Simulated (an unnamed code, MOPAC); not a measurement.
Si4Ge10H20 nanodot, form with Ge on one chosen set of sites, neutral singlet in the gas phase. 

Cartesian coordinates (Å):
```xyz
34

Ge    -2.0770     0.6620     0.7099
Si    -0.6822    -0.7110     2.1016
Ge    -0.6620     2.0770    -0.7099
Ge     0.6918    -2.1046     0.7110
Si     0.7110     0.6822    -2.1015
Ge     2.1046    -0.6918    -0.7110
Si    -3.4966    -0.6854    -0.6789
Ge    -2.1383    -2.0755    -2.0856
Ge    -0.7359    -3.5183    -0.6903
Ge    -0.6868    -0.6887    -3.4904
Ge     0.6887     0.6867     3.4904
Si     0.6855     3.4966     0.6789
Ge     2.0756     2.1383     2.0856
Ge     3.5183     0.7359     0.6903
H     -2.9397     1.5920     1.6191
H     -1.5591    -1.5901     2.9638
H     -1.5920     2.9398    -1.6190
H      1.6111    -2.9880     1.6114
H      1.5901     1.5591    -2.9638
H      2.9880    -1.6111    -1.6114
H     -4.3664     0.2095    -1.5264
H     -4.3953    -1.5445     0.1756
H     -3.0486    -2.9550    -2.9980
H      0.1436    -4.4329    -1.5926
H     -1.6250    -4.4325     0.2034
H      0.1887    -1.6119    -4.3882
H     -1.5562     0.2034    -4.4246
H     -0.2034     1.5562     4.4246
H      1.6119    -0.1888     4.3882
H     -0.2094     4.3664     1.5264
H      1.5446     4.3952    -0.1757
H      2.9551     3.0485     2.9980
H      4.4329    -0.1436     1.5926
H      4.4324     1.6250    -0.2034
```
Charge 0, spin multiplicity 1.

All levels are single points at this geometry (PBE-D3(BJ)/def2-SVP); Pople sets use spherical d functions. Orbital energies aren't observables, and empty levels follow the basis.

PM3 in MOPAC gives dipole (D) = 1.10.

Question: Estimate the dipole (D) from each of these levels: PBE-D3(BJ)/def2-SVP in the unnamed code; PBE0-D3(BJ)/def2-SVP in the unnamed code; AM1 in MOPAC; PM6 in MOPAC; PM7 in MOPAC.

Answer: 
| level | dipole (D) |
|---|---|
| PBE-D3(BJ)/def2-SVP in the unnamed code | 0.05 |
| PBE0-D3(BJ)/def2-SVP in the unnamed code | 0.05 |
| AM1 in MOPAC | 0.52 |
| PM6 in MOPAC | 0.06 |
| PM7 in MOPAC | 0.42 |
